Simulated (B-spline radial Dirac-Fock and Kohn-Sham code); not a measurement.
## Scattering functions of Np⁵⁴⁺

System: Np⁵⁴⁺, configuration [Kr] 4d3.

Model: relativistic Hartree-Fock (Dirac-Fock) wave functions, averaged over the configuration. Program: a radial B-spline solver. f₀ is the Fourier transform of the spherical electron density, S the Waller-Hartree incoherent function, and s = sin θ/λ. The electron scattering factor follows from the Mott-Bethe formula f_e = 0.023934 Å⁻¹·(Z − f₀)/s².

| s (Å⁻¹) | f₀ | S | f_e (Å) |
| --- | --- | --- | --- |
| 0 | 39.000 | 0.000 | – |
| 0.08 | 38.927 | 0.067 | 202.217 |
| 0.1 | 38.886 | 0.105 | 129.517 |
| 0.12 | 38.836 | 0.150 | 90.026 |
| 0.14 | 38.776 | 0.204 | 66.214 |
| 0.17 | 38.671 | 0.300 | 44.993 |
| 0.2 | 38.546 | 0.413 | 32.583 |
| 0.24 | 38.349 | 0.591 | 22.709 |
| 0.29 | 38.056 | 0.853 | 15.636 |
| 0.35 | 37.638 | 1.223 | 10.817 |
| 0.42 | 37.065 | 1.723 | 7.589 |
| 0.5 | 36.307 | 2.372 | 5.428 |
| 0.6 | 35.226 | 3.276 | 3.841 |
| 0.72 | 33.769 | 4.453 | 2.735 |
| 0.87 | 31.779 | 5.998 | 1.936 |
| 1.04 | 29.415 | 7.760 | 1.407 |
| 1.25 | 26.520 | 9.858 | 1.018 |
| 1.51 | 23.227 | 12.262 | 0.732 |
| 1.81 | 20.041 | 14.750 | 0.533 |
| 2.17 | 17.104 | 17.330 | 0.386 |
| 2.61 | 14.475 | 19.919 | 0.276 |
| 3.14 | 12.032 | 22.413 | 0.197 |
| 3.77 | 9.624 | 24.854 | 0.140 |

f₀ starts at the number of electrons, 39, and has fallen to half at s ≈ 1.88 Å⁻¹. The sum of ⟨r²⟩ over the electrons is 1.556 bohr². For an ion f_e diverges as s goes to zero, because of the net charge.

Values without a named source are computed, but for edge energies of neutral atoms, which are taken from tables.
